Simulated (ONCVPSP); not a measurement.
## Cf (Z = 98): excitation energies, all-electron against ONCV

```json
{
 "Element": "Cf",
 "Generator": "ONCVPSP 4.0.1",
 "Type": "optimised norm-conserving Vanderbilt (ONCV)",
 "Functional": "PBE",
 "Relativity": "scalar-relativistic",
 "Frozen core": "[Xe] 4f14 5d10",
 "Valence charge": "20",
 "Reference configuration": "5f9 6s2 6p6 6d1 7s2",
 "Partial waves": "6s+7s: rc 2.00 bohr, ncon 3, nbas 6, qcut 6.1 1/bohr, 2 projectors; 6p: rc 2.45 bohr, ncon 3, nbas 6, qcut 4.6 1/bohr, 2 projectors, debl 2 Ha; 6d: rc 3.20 bohr, ncon 4, nbas 9, qcut 4 1/bohr, 3 projectors, debl 1.6 Ha; 5f: rc 1.50 bohr, ncon 3, nbas 7, qcut 11.5 1/bohr, 2 projectors, debl 0.6 Ha",
 "Local potential": "polynomial inside 1.20 bohr (lpopt 5, dvloc0 -1 Ha)",
 "Core correction": "polynomial model core, fcfact 0.25"
}
```

Energies are relative to the spin-unpolarised reference configuration 5f9 6s2 6p6 6d1 7s2; without spin polarisation the order of configurations can differ from experiment. Not all tests gave a result: 1 of 4 tests not solved or not reliable.

| valence configuration | charge | ΔE all-electron (eV) | error AE − PS (meV) |
| --- | --- | --- | --- |
| 5f10 6s2 6p6 6d0 7s2 | 0 | -4.962 | -44 |
| 5f10 6s2 6p6 6d0 7s1 | +1 | 1.631 | -45 |
| 5f10 6s2 6p6 6d0 7s0 | +2 | 13.960 | -45 |

Levels in the configuration 5f10 6s2 6p6 6d0 7s0:

| level | all-electron (eV) | pseudo (eV) |
| --- | --- | --- |
| 5f | -18.333 | -18.381 |
| 6s | -70.683 | -70.580 |
| 6p | -38.450 | -38.336 |

Note: ghosts flagged at negative energy: s at -152.1 eV; GHOST(+) flagged for p at 13.1 eV, d at 171.9 eV. A true bound ghost makes a file unfit for plane-wave use.

Run time: the ONCVPSP run behind this needed 8.4 s (wall time) on one thread (processor not recorded).
